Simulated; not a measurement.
All-electron atom: Lr41+ in [Kr] 4d10 4f14 5s2 (the NIST ground configuration).

Calculated with a radial shooting solver on a logarithmic mesh with Libxc functionals: Dirac Kohn-Sham, PBE, spin-unpolarised, spherical densities, finite nucleus; Fermi nuclear charge, rms radius 5.95 fm (estimated from 0.836 A^(1/3) + 0.57 fm).

Energy parts (eV):
part                       energy
total                 -1002671.95
kinetic                1325862.96
electron-nucleus      -2582453.80
Hartree                 268451.28
exchange-correlation    -14532.39

Orbitals (lengths in bohr, moments of r in powers of bohr):
1s1/2: occ. 2; eigenvalue (eV) -154755.5; <1/r> 152.6; <r^2> 0.0001871; <r^4> 1.047e-07; small-component weight 1.67e-01
2s1/2: occ. 2; eigenvalue (eV) -31421.61; <1/r> 39.74; <r^2> 0.002698; <r^4> 0.00001329; small-component weight 4.03e-02
2p1/2: occ. 2; eigenvalue (eV) -30529.67; <1/r> 39.89; <r^2> 0.001798; <r^4> 7.255e-06; small-component weight 4.07e-02
2p3/2: occ. 4; eigenvalue (eV) -23692.86; <1/r> 26.02; <r^2> 0.002949; <r^4> 0.00001715; small-component weight 3.25e-02
3s1/2: occ. 2; eigenvalue (eV) -9263.453; <1/r> 14.25; <r^2> 0.01752; <r^4> 0.0004693; small-component weight 1.41e-02
3p1/2: occ. 2; eigenvalue (eV) -8842.871; <1/r> 14.20; <r^2> 0.01549; <r^4> 0.0003868; small-component weight 1.41e-02
3p3/2: occ. 4; eigenvalue (eV) -7214.226; <1/r> 10.51; <r^2> 0.02143; <r^4> 0.0007185; small-component weight 1.17e-02
3d3/2: occ. 4; eigenvalue (eV) -6556.143; <1/r> 10.41; <r^2> 0.01582; <r^4> 0.0004394; small-component weight 1.16e-02
3d5/2: occ. 6; eigenvalue (eV) -6249.887; <1/r> 9.767; <r^2> 0.01736; <r^4> 0.0005192; small-component weight 1.11e-02
4s1/2: occ. 2; eigenvalue (eV) -3504.122; <1/r> 6.178; <r^2> 0.07805; <r^4> 0.008664; small-component weight 5.46e-03
4p1/2: occ. 2; eigenvalue (eV) -3305.000; <1/r> 6.084; <r^2> 0.07633; <r^4> 0.008469; small-component weight 5.37e-03
4p3/2: occ. 4; eigenvalue (eV) -2843.880; <1/r> 4.830; <r^2> 0.09959; <r^4> 0.01422; small-component weight 4.48e-03
4d3/2: occ. 4; eigenvalue (eV) -2531.297; <1/r> 4.673; <r^2> 0.09499; <r^4> 0.01355; small-component weight 4.27e-03
4d5/2: occ. 6; eigenvalue (eV) -2449.161; <1/r> 4.449; <r^2> 0.1016; <r^4> 0.01541; small-component weight 4.07e-03
4f5/2: occ. 6; eigenvalue (eV) -2040.934; <1/r> 4.241; <r^2> 0.08726; <r^4> 0.01254; small-component weight 3.75e-03
4f7/2: occ. 8; eigenvalue (eV) -2016.893; <1/r> 4.157; <r^2> 0.09007; <r^4> 0.01328; small-component weight 3.67e-03
5s1/2: occ. 2; eigenvalue (eV) -1756.683; <1/r> 3.106; <r^2> 0.2703; <r^4> 0.09868; small-component weight 2.36e-03

The highest occupied level is 5s1/2 at -1756.7 eV. The electron density at the nucleus is 1.574e+07 e/bohr^3.

Cost: the run behind this took 0.12 s of wall time on one thread (processor not recorded).
